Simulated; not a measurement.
Gas-phase electronic energies from the program, PBE0-D4/def2-TZVP geometries. CBS: MP2 limit from def2 TZ/QZ plus the TZ coupled-cluster correction, frozen cores. DFT in def2-TZVPP. Each species was taken in one conformer, which may not be the lowest.

Reaction (ligand exchange at the Si–C bond): `CB(F)C[SiH3]` + `C=C=C(O)Cl` → `C=C=C(Cl)O[SiH3]` + `CB(C)F`

`CB(F)C[SiH3]`:

Z-matrix (Å, degrees):
```
C
B 1 1.563
H 1 1.093 2 112.1
H 1 1.098 2 108.2 3 -116.9
H 1 1.091 2 113.5 3 124.5
F 2 1.339 1 117.4 3 35.1
C 2 1.554 1 125.2 3 -144.3
Si 7 1.883 2 111.0 1 87.6
H 7 1.094 2 112.0 1 -153.2
H 7 1.094 2 111.7 1 -30.1
H 8 1.487 7 110.3 2 -179.3
H 8 1.488 7 110.3 2 -59.6
H 8 1.486 7 110.7 2 60.4
```

`C=C=C(O)Cl`:

Cartesian coordinates in Å:
```
C -0.239 -0.589 -1.605
C -0.102 -0.146 -0.392
C 0.008 0.336 0.811
O 1.134 0.879 1.318
Cl -1.368 0.374 1.877
H -0.113 -1.642 -1.844
H -0.482 0.077 -2.429
H 1.161 0.712 2.266
```

`C=C=C(Cl)O[SiH3]`:

```xyz
11

C    -2.202    0.508    1.651
C    -1.349    0.167    0.733
C    -0.511   -0.192   -0.195
Cl   -1.015   -0.192   -1.866
O     0.744   -0.603    0.026
Si    2.077   -0.306   -0.934
H    -2.312    1.541    1.970
H    -2.837   -0.228    2.138
H     2.124    1.127   -1.315
H     3.219   -0.664   -0.064
H     2.062   -1.158   -2.144
```

`CB(C)F`:

Z-matrix (Å, degrees):
```
C
B 1 1.563
H 1 1.092 2 112.8
H 1 1.098 2 107.8 3 -116.8
H 1 1.092 2 113.1 3 125.1
C 2 1.563 1 125.0 3 30.8
F 2 1.337 1 117.5 3 -149.2
H 6 1.092 2 112.9 1 28.4
H 6 1.098 2 107.8 1 -88.7
H 6 1.092 2 112.9 1 153.5
```

| level | ΔE (kJ/mol) | difference from CCSD(T)/CBS |
| --- | --- | --- |
| revPBE-D4 | -63.4 | 12.7 |
| BHLYP-D4 | -84.8 | -8.7 |
| ωB97M-V | -74.2 | 1.9 |
| B2PLYP | -80.3 | -4.2 |
| PBE-QIDH | -72.4 | 3.7 |
| BHLYP | -84.2 | -8.1 |
| MP2/def2-SVP | -73.9 | 2.2 |
| CCSD/def2-TZVPP | -77.2 | -1.1 |
| MP2/def2-QZVPP | -78.9 | -2.8 |
| MP2/CBS(def2) | -78.8 | -2.7 |
| CCSD(T)/CBS | -76.1 | 0 |

(1) What do rigid-rotor, harmonic-oscillator terms from PBE0-D4/def2-TZVP frequencies (298.15 K, 1 bar) make of the CCSD(T)/CBS value? (Best estimate.)

Largest T1 diagnostic among the species: 0.012.

Results:

(1) Computed: ΔZPE = -1.3 kJ/mol, ΔH = -76.8 kJ/mol, ΔS = 4 J/(mol·K), ΔG = -77.9 kJ/mol. Modes under 50 cm⁻¹ make the entropy rough.

From BLYP to BHLYP (50 % exact exchange), in def2-TZVPP and without D4, ΔE moves by −6.9 kJ/mol. Leaving LDA and LC-ωPBE aside and taking each functional with its dispersion term where it has one, the values spread over 21.4 kJ/mol, from BHLYP-D4 to revPBE-D4.

CCSD(T)/CBS has its own doubt, a few kJ/mol and more with outer-core shells, so smaller differences from it don't rank the levels.

Wall-clock times of runs on species here (8 to 13 atoms): revPBE-D4/def2-TZVPP single point (4 runs), 1.1 to 2.6 s each; LC-wPBE/def2-TZVPP single point (4 runs), 1.4 to 3 s each; BHLYP-D4/def2-TZVPP single point (4 runs), 1.4 to 3.9 s each; wB97M-V/def2-TZVPP single point (4 runs), 5.5 to 13 s each; PBE0-D4/def2-TZVP relaxation (4 runs), 30 s to 2.2 min each; PBE0-D4/def2-TZVP vibrational analysis (4 runs), 57 s to 3 min each. They ran on 2 to 4 threads of various Arm Neoverse and Intel Xeon processors (where recorded). Some hosts were shared, so the times are rough. The program was a development build.
